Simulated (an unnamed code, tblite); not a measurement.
Removing and adding an electron: Hf(C5H4Me)Me3 (C₉H₁₆Hf). The state is a singlet with charge 0. Geometry: r2SCAN-D4/def2-SVP. The unnamed code, gas phase; energy differences of separate SCF runs; the oxidised species was run as a doublet alone; the reduced species was run as a doublet alone.

```
atom   x (Å)   y (Å)   z (Å)
 Hf1  -0.719  -0.173   0.094
  C2   1.771   0.316  -0.201
  C3   2.219   1.686  -0.608
  C4   1.596  -0.153   1.134
  C5   1.189  -1.515   1.080
  C6   1.103  -1.895  -0.283
  C7   1.457  -0.764  -1.073
  H8   1.870   1.941  -1.620
  H9   3.321   1.746  -0.613
 H10   1.854   2.458   0.088
 H11   1.751   0.436   2.039
 H12   0.956  -2.149   1.937
 H13   0.799  -2.872  -0.658
 H14   1.484  -0.725  -2.163
 C15  -1.226   1.324   1.668
 H16  -0.646   2.264   1.631
 H17  -1.139   0.932   2.699
 H18  -2.291   1.598   1.518
 C19  -2.176  -1.836   0.375
 H20  -3.189  -1.385   0.422
 H21  -2.043  -2.427   1.299
 H22  -2.187  -2.553  -0.468
 C23  -1.325   0.797  -1.821
 H24  -1.281   0.136  -2.706
 H25  -0.762   1.715  -2.074
 H26  -2.386   1.099  -1.698
```

In the def2 sets Hf takes a core potential; there is no spin–orbit coupling. The xTB rows come from tblite. Correlated methods freeze 9 core orbitals; core or outer-core shells of Hf are correlated, in sets that lack core-valence functions. Single mean-field runs in def2-TZVP are fitted with def2-universal-jkfit.

**Question.** Estimate orbital energies and vertical ionisation energies and electron affinities at: GFN1-xTB; GFN2-xTB; PBE-D4/def2-TZVP; PBE0-D4/def2-TZVP; PBE-QIDH/def2-TZVP.

**Answer.** 
```tsv
level	−HOMO (eV)	vertical IE (eV)	−LUMO (eV)	vertical EA (eV)	HOMO–LUMO gap (eV)	IE − EA (eV)	remarks
GFN1-xTB	10.56	12.90	8.03	5.28	2.53	7.62	–
GFN2-xTB	9.06	11.40	6.80	4.75	2.26	6.65	–
PBE-D4/def2-TZVP	5.71	–	1.47	-0.70	4.24	–	HOMO above zero (-1 doublet)
PBE0-D4/def2-TZVP	6.88	8.44	0.57	-0.80	6.32	9.25	HOMO above zero (-1 doublet)
PBE-QIDH/def2-TZVP	–	8.86	–	-0.93	–	9.80	test for broken spin undecided (singlet)
```

Relaxing the reduced species (r2SCAN-D4/def2-SVP) changes its energy by -0.52 eV at PBE-D4/def2-TZVP, so the adiabatic electron affinity to this nearest minimum is -0.18 eV. At PBE0-D4/def2-TZVP it is -0.29 eV. The highest occupied level of the relaxed charge -1 doublet lies above zero (up to 1.69 eV). By energy differences, losing it releases 0.18 eV (each at its own geometry, to the charge 0 singlet, at PBE-D4/def2-TZVP).  Run but left out: PBE-D4/def2-TZVP (charge +1 doublet: an occupied level 0.02 eV above an empty one).   A HOMO above zero means that the electron is unbound at that level or that self-interaction error raises the level; the energy of removing that electron tells which. Raw xTB energy differences between charge states are shifted by several eV; the methods need an empirical correction for them. Sets without diffuse functions give affinities that are too small. A negative affinity means that the extra electron isn't bound; its size then hangs on the basis.

Timing (inputs of 26 atoms): wall time, on AMD EPYC 7R13. For example: PBE-D4/def2-TZVP single point in the unnamed code (3 runs), 8.5 to 13 s each on one NVIDIA H100 GPU, with 2 threads; PBE0-D4/def2-TZVP single point in the unnamed code (3 runs), 9 to 19 s each on one NVIDIA H100 GPU, with 2 threads. Each time covers all that its run computed. The hosts and some GPUs were shared, so the times are rough. The unnamed code was a development build.
